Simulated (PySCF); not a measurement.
A PySCF script (with the pyscf-properties extension) for the NMR shieldings of `InChI=1S/C4H8.C3H7.Al/c1-3-4-2;1-3-2;/h1-4H2;1,3H2,2H3;`, on a GFN2-xTB geometry:

```python
import basis_set_exchange as bse
import numpy as np
from pyscf import gto, dft
from pyscf.prop import nmr

atoms = """
C    -2.853728   -0.858339    0.577372
C    -2.825707    0.459230   -0.185267
C    -1.685999    0.465421   -1.213795
Al    0.145057    0.208891   -0.446501
C     0.920579   -0.471562    1.276179
C     2.356358    0.064024    1.113934
C     2.833231   -0.100888   -0.336990
C     1.901849    0.664662   -1.297269
H    -3.628234   -0.856761    1.341631
H    -3.041642   -1.687401   -0.102070
H    -1.883591   -1.018723    1.053964
H    -3.790768    0.617956   -0.678771
H    -2.681100    1.279335    0.523841
H    -1.701667    1.417907   -1.766565
H    -1.897118   -0.302239   -1.973519
H     0.958994   -1.567902    1.340981
H     0.506898   -0.135342    2.233502
H     2.373274    1.130445    1.358837
H     3.052105   -0.442270    1.790664
H     2.814849   -1.166627   -0.585429
H     3.869759    0.239866   -0.424430
H     2.094213    0.354932   -2.330122
H     2.157635    1.732369   -1.260100
"""
names = dict.fromkeys(["C", "Al", "H"], "pcSseg-1")
basis = {el: gto.basis.parse(bse.get_basis(n, elements=[el], fmt="nwchem")) for el, n in names.items()}
mol = gto.M(atom=atoms, basis=basis, charge=0, verbose=0)
mf = dft.RKS(mol, xc="PBE0")
mf.grids.level = 2
mf.grids.alignment = dft.numint.BLKSIZE   # the property module wants whole blocks of grid points
mf.conv_tol = 1e-9
mf.kernel()

calc = nmr.RKS(mf)   # GIAO
C = mf.mo_coeff
Co = C[:, mf.mo_occ > 0]
resp = mf.gen_response(singlet=True, hermi=2)
def vind(x):   # induced exchange potential for any number of trial vectors
    d = np.einsum("pi,xij,qj->xpq", C, 2 * x.reshape(-1, C.shape[1], Co.shape[1]), Co, optimize=True)
    return np.einsum("xpq,pi,qj->xij", resp(d - d.transpose(0, 2, 1)), C, Co, optimize=True).ravel()
mo1, _ = nmr.rhf.solve_mo1(calc, with_cphf=vind)
sigma = calc.kernel(mo1)
for i, s in enumerate(sigma):   # ppm
    w = np.linalg.eigvalsh((s + s.T) / 2)
    print("%2d %-2s iso %8.1f  s11 %8.1f  s22 %8.1f  s33 %8.1f" % (i, mol.atom_pure_symbol(i), w.mean(), *w))
```

Task: What are the results?

Result: 
```
 0 C  iso    165.0  s11    149.7  s22    160.5  s33    184.7
 1 C  iso    164.5  s11    158.4  s22    165.5  s33    169.7
 2 C  iso    164.3  s11    147.6  s22    162.6  s33    182.8
 3 Al iso    240.1  s11    178.7  s22    244.1  s33    297.6
 4 C  iso    171.0  s11    156.8  s22    167.1  s33    189.2
 5 C  iso    153.4  s11    143.1  s22    150.9  s33    166.1
 6 C  iso    153.9  s11    143.9  s22    150.5  s33    167.2
 7 C  iso    172.7  s11    158.9  s22    167.9  s33    191.5
 8 H  iso     30.3  s11     26.0  s22     27.2  s33     37.8
 9 H  iso     30.8  s11     27.6  s22     28.5  s33     36.3
10 H  iso     30.1  s11     24.7  s22     29.2  s33     36.5
11 H  iso     29.8  s11     24.3  s22     28.3  s33     36.8
12 H  iso     30.2  s11     26.5  s22     28.6  s33     35.6
13 H  iso     30.4  s11     25.4  s22     29.2  s33     36.4
14 H  iso     31.0  s11     27.0  s22     29.8  s33     36.1
15 H  iso     31.4  s11     26.5  s22     29.8  s33     37.8
16 H  iso     30.7  s11     25.8  s22     29.8  s33     36.7
17 H  iso     30.7  s11     26.2  s22     29.1  s33     36.9
18 H  iso     29.2  s11     23.7  s22     27.8  s33     36.2
19 H  iso     30.8  s11     26.5  s22     29.0  s33     36.9
20 H  iso     29.3  s11     23.8  s22     27.7  s33     36.3
21 H  iso     30.9  s11     26.4  s22     29.0  s33     37.4
22 H  iso     31.5  s11     26.9  s22     29.1  s33     38.5
```

These numbers come from an equivalent density-fitted implementation of the same equations, which agrees with the script to about 0.01 ppm for H and up to a few tenths of a ppm for heavy atoms, so last digits may differ.

Size and cost of the density-fitted run: 218 basis functions, 72 s wall time on 1 thread of an Arm Neoverse N1, shared host; peak memory 1.1 GiB.
